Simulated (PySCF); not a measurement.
## Gas-phase XPS of GeFMe3, computed

Compound: GeFMe3, C3H9FGe.
Geometry (PBE0-D3(BJ)/def2-SVP, Å), atoms numbered from 1 in this order:
```xyz
14
C3H9FGe angstrom
Ge     0.004   -0.005    0.389
F      0.032   -0.008    2.148
C      1.864   -0.012   -0.165
H      2.392    0.853    0.261
H      1.941    0.037   -1.262
H      2.362   -0.930    0.179
C     -0.928    1.623   -0.112
H     -1.957    1.611    0.276
H     -0.969    1.722   -1.207
H     -0.409    2.501    0.299
C     -0.947   -1.619   -0.116
H     -1.974   -1.597    0.275
H     -0.437   -2.503    0.292
H     -0.992   -1.716   -1.212
```

Theory: delta-SCF UKS SCAN, pcX-2 on the ionised atom, pcseg-1 elsewhere, spin-free X2C in PySCF. Each binding energy is the total energy of the core-ionised species, with the hole localised on one atom, minus that of the ground state; both are solved self-consistently, so orbital relaxation is included.

Task: Give the core binding energies atom by atom.

Result: 
| atom(s) | environment | level | binding energy (eV) | count |
| --- | --- | --- | --- | --- |
| F2 | fluorine bonded to Ge | F 1s | 690.46 | 1 |
| C3/C7/C11 | carbon bonded to Ge and 3 H | C 1s | 290.31 | 3 |

Task: Which effective nuclear charge Zeff reproduces each element's mean 1s value in the hydrogen-like formula E = 13.606 eV × Zeff²?

Result: C (Z = 6): mean 290.3 eV, Zeff = 4.62, Z − Zeff = 1.38; F (Z = 9): mean 690.5 eV, Zeff = 7.12, Z − Zeff = 1.88. Means run over the listed sites, weighted by atom count.

Atoms equivalent by their bonding share one computed value, that of the first of them. No level of germanium is listed. Geometry: PBE0-D3(BJ)/def2-SVP; no solvent, vibrations or thermal averaging.

Time and hardware: the PySCF run behind this (14 atoms in its input) needed 8.5 s (wall time) on one thread of AMD EPYC 9R45, with a peak memory of 0.49 GiB. The host was shared with other jobs, which can slow a run.
